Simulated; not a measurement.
Be IV, configuration 1s0.5 2s0.5 (fractional occupations, a model configuration).

Calculated with a radial shooting solver on a logarithmic mesh with Libxc functionals: Dirac Kohn-Sham, PBE, spin-unpolarised, spherical densities, finite nucleus; Fermi nuclear charge, rms radius 2.519 fm.

Energy parts (hartree):
| part | energy |
|---|---|
| total | -4.98235 |
| kinetic | 4.97389 |
| electron-nucleus | -9.97196 |
| Hartree | 0.58742 |
| exchange-correlation | -0.57170 |

Orbitals (lengths in bohr, moments of r in powers of bohr; r(max) is where P^2 peaks):
| orbital | occ. | eigenvalue (hartree) | <1/r> | r(max) | <r> | <r^2> | small-component weight |
|---|---|---|---|---|---|---|---|
| 1s1/2 | 0.5 | -7.45893 | 4.045 | 0.2461 | 0.3720 | 0.1852 | 2.18e-04 |
| 2s1/2 | 0.5 | -1.62884 | 0.9406 | 1.358 | 1.571 | 2.876 | 4.70e-05 |
| 2p1/2 | 0 | -1.55901 | 0.9289 | 1.093 | 1.353 | 2.203 | 4.59e-05 |
| 2p3/2 | 0 | -1.55866 | 0.9285 | 1.094 | 1.353 | 2.204 | 4.59e-05 |
| 3d3/2 | 0 | -0.62084 | 0.4042 | 2.480 | 2.891 | 9.567 | 1.96e-05 |
| 3d5/2 | 0 | -0.62082 | 0.4042 | 2.480 | 2.891 | 9.569 | 1.96e-05 |

The highest occupied level is 2s1/2 at -44.323 eV. Summed over all electrons, <r^2> = 1.531 bohr^2, which gives a Langevin (diamagnetic) susceptibility term of -1.21 x 10^-6 cm^3/mol. The density falls to 0.001 e/bohr^3 at r = 2.54 bohr. The electron density at the nucleus is 11.79 e/bohr^3.

Timing: the calculation behind this took 0.05 s on one thread of Arm Neoverse N1. The host was shared, so the time is rough.
